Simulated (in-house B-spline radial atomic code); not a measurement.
Inner levels of moscovium as electrons are removed. A shift is the extra binding of the orbital against the neutral atom ([Rn] 5f14 6d10 7s2 7p1/2(2) 7p3/2(1)). The density at the nucleus is averaged over the nuclear charge. Computed with an all-electron radial atomic-structure program (B-spline basis): Dirac-Hartree-Fock, jj configuration that fills j = l - 1/2 first, finite nuclei.

For ions that NIST doesn't list, the configuration is carried over from the isoelectronic series.

A number in brackets counts the electrons of a j subshell.

```csv
ion,configuration,shift of 4d3/2 (eV),shift of 2p1/2 (eV),shift of 5f5/2 (eV),radius of 4d3/2 (bohr),radius of 2p1/2 (bohr),radius of 5f5/2 (bohr),Σ<r²> (bohr²),change of density at nucleus (bohr⁻³)
Mc,[Rn] 5f14 6d10 7s2 7p1/2(2) 7p3/2(1),0,0,0,0.24886,0.029335,0.6503,92.202,-
Mc+,[Rn] 5f14 6d10 7s2 7p1/2(2),7.0985,7.1098,7.0969,0.24886,0.029335,0.6503,72.782,288.4
Mc2+,[Rn] 5f14 6d10 7s2 7p1/2(1),17.34,17.374,17.31,0.24886,0.029335,0.65032,64.123,157.2
Mc3+,[Rn] 5f14 6d10 7s2,?,?,?,?,?,?,?,?
Mc4+,[Rn] 5f14 6d10 7s1,?,?,?,?,?,?,?,?
Mc5+,[Rn] 5f14 6d3/2(4) 6d5/2(5) 7s1,57.792,58.061,57.427,0.24885,0.029335,0.6496,47.807,-2676.7
Mc6+,[Rn] 5f14 6d3/2(4) 6d5/2(3) 7s2,78.319,78.845,77.554,0.24884,0.029336,0.64849,45.643,2418.6
Mc7+,[Rn] 5f14 6d3/2(4) 6d5/2(2) 7s2,?,?,?,?,?,?,?,?
Mc8+,[Rn] 5f14 6d3/2(4) 6d5/2(1) 7s2,115.4,116.48,113.84,0.24881,0.029336,0.64664,39.721,4271.5
Mc9+,[Rn] 5f14 6d3/2(4) 6d5/2(1) 7s1,131.43,132.75,129.58,0.24881,0.029335,0.64607,36.021,-78.7
Mc10+,[Rn] 5f14 6d3/2(4) 6d5/2(1),147.96,149.55,145.77,0.2488,0.029335,0.64542,32.539,-4824.9
Mc11+,[Rn] 5f14 6d3/2(4),168.62,170.65,165.81,0.24878,0.029335,0.64415,30.284,-4287.4
Mc12+,[Rn] 5f14 6d3/2(3),190.36,193.13,186.78,0.24879,0.029335,0.64186,28.275,-3569.8
Mc13+,[Rn] 5f14 6d3/2(2),212.68,216.28,208.25,0.24879,0.029335,0.63952,26.373,-2804.9
Mc14+,[Rn] 5f14 6d3/2(1),235.58,240.08,230.2,0.24878,0.029335,0.63712,24.565,-1991.7
Mc15+,[Rn] 5f14,259.02,264.51,252.62,0.24878,0.029335,0.63467,22.844,-1130.7
Mc16+,[Rn] 5f5/2(6) 5f7/2(7),295.21,300.78,284.54,0.24871,0.029335,0.6278,21.956,671.5
Mc17+,[Rn] 5f5/2(6) 5f7/2(6),332.26,338.02,317.09,0.24864,0.029335,0.62118,21.111,2539.5
Mc18+,[Rn] 5f5/2(6) 5f7/2(5),370.18,376.2,350.26,0.24856,0.029336,0.61477,20.304,4473.1
Mc19+,[Rn] 5f5/2(6) 5f7/2(4),408.93,415.32,384.03,0.24847,0.029336,0.60857,19.533,6473.9
Mc20+,[Rn] 5f5/2(6) 5f7/2(3),448.51,455.36,418.4,0.24838,0.029337,0.60256,18.794,8537.6
Mc21+,[Rn] 5f5/2(6) 5f7/2(2),488.89,496.33,453.35,0.24828,0.029337,0.59672,18.085,10668.2
Mc22+,[Rn] 5f5/2(6) 5f7/2(1),530.08,538.2,488.87,0.24817,0.029337,0.59104,17.404,12863.5
Mc23+,[Rn] 5f5/2(6),572.06,580.98,524.95,0.24806,0.029338,0.58552,16.749,15125.4
```

(1) Fill in the row of Mc3+.

(2) Fill in the row of Mc4+.

(3) Fill in the row of Mc7+.

Results:

(1) shift of 4d3/2 (eV): 28.454; shift of 2p1/2 (eV): 28.532; shift of 5f5/2 (eV): 28.371; radius of 4d3/2 (bohr): 0.24886; radius of 2p1/2 (bohr): 0.029335; radius of 5f5/2 (bohr): 0.65028; Σ<r²> (bohr²): 56.898; change of density at nucleus (bohr⁻³): -67.6.

(2) shift of 4d3/2 (eV): 41.289; shift of 2p1/2 (eV): 41.426; shift of 5f5/2 (eV): 41.128; radius of 4d3/2 (bohr): 0.24885; radius of 2p1/2 (bohr): 0.029335; radius of 5f5/2 (bohr): 0.65015; Σ<r²> (bohr²): 51.489; change of density at nucleus (bohr⁻³): -3212.7.

(3) shift of 4d3/2 (eV): 96.506; shift of 2p1/2 (eV): 97.282; shift of 5f5/2 (eV): 95.382; radius of 4d3/2 (bohr): 0.24883; radius of 2p1/2 (bohr): 0.029336; radius of 5f5/2 (bohr): 0.64763; Σ<r²> (bohr²): 42.563; change of density at nucleus (bohr⁻³): 3324.4.

Time and hardware: 24 timed runs behind this needed 0.88 to 2.8 s of wall time each (median 1.6 s), on one thread (processor not recorded).
